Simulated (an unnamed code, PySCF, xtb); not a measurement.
Gas-phase reaction R1 → P1, each structure at its B3LYP-D3(BJ)/def2-TZVP stationary point, reached from a drawn start; harmonic modes at that level show minima.
R1, AlBClH5O (SMILES B[O][AlH2-][ClH+]) (charge 0, multiplicity 1, Z-matrix in Å and degrees):
```
O
B 1 1.3161
H 2 1.1957 1 123.43
H 2 1.2347 3 116.67 1 -180.00
Al 1 1.7430 2 145.78 3 -179.99
H 4 1.5171 2 114.63 3 -179.99
Cl 6 1.3245 4 163.94 2 0.00
H 5 1.5710 1 115.13 2 -101.47
H 5 1.5710 8 125.09 1 154.50
```
P1, AlBClH5O (SMILES BO.[AlH2][Cl]) (charge 0, multiplicity 1):
```xyz
9

Al    -1.45894     0.26081    -0.09259
Cl    -1.45837    -0.63311    -2.01465
H     -0.69357     1.65058    -0.00436
H     -2.49916    -0.21613     0.97910
O      1.75968     0.55825    -0.08377
B      1.25609    -0.60602     0.30925
H      1.10191     1.27569    -0.13061
H      0.07537    -0.70465     0.64027
H      1.91697    -1.58541     0.39755
```

P less R. No zero-point or thermal terms. One arrangement of each flexible species, with no search for the lowest. No counterpoise correction.

Frozen-core correlation throughout. CBS: X⁻³ extrapolation of the correlation energy, Hartree–Fock from the larger set.

Programs: unnamed code (Gaussian basis) for Hartree–Fock, density functionals and correlated methods; PySCF for the D3/D4 terms; xtb for the GFN methods. No computed number here is a measurement.

The comparison value is -264.4 meV (MP2/CBS(aug-cc-pV(T+d)Z, aug-cc-pV(Q+d)Z) + ΔCCSD(T)/aug-cc-pV(T+d)Z). It is a level with limits of its own, not the exact answer.

**Question.** Order these levels by how close they come to the comparison value for the reaction energy, closest first: BHLYP-D3(BJ)/def2-TZVPPD, PBE/def2-TZVPPD, GFN1-xTB, PBE0-D3(BJ)/def2-TZVPPD, revPBE/def2-TZVPPD. Give each level's value less the comparison value.

**Answer.** BHLYP-D3(BJ)/def2-TZVPPD (-3.7 meV), PBE/def2-TZVPPD (-18.3 meV), PBE0-D3(BJ)/def2-TZVPPD (-47.0 meV), revPBE/def2-TZVPPD (-59.1 meV), GFN1-xTB (193.0 meV)

The unnamed code is a program for electronic structure.
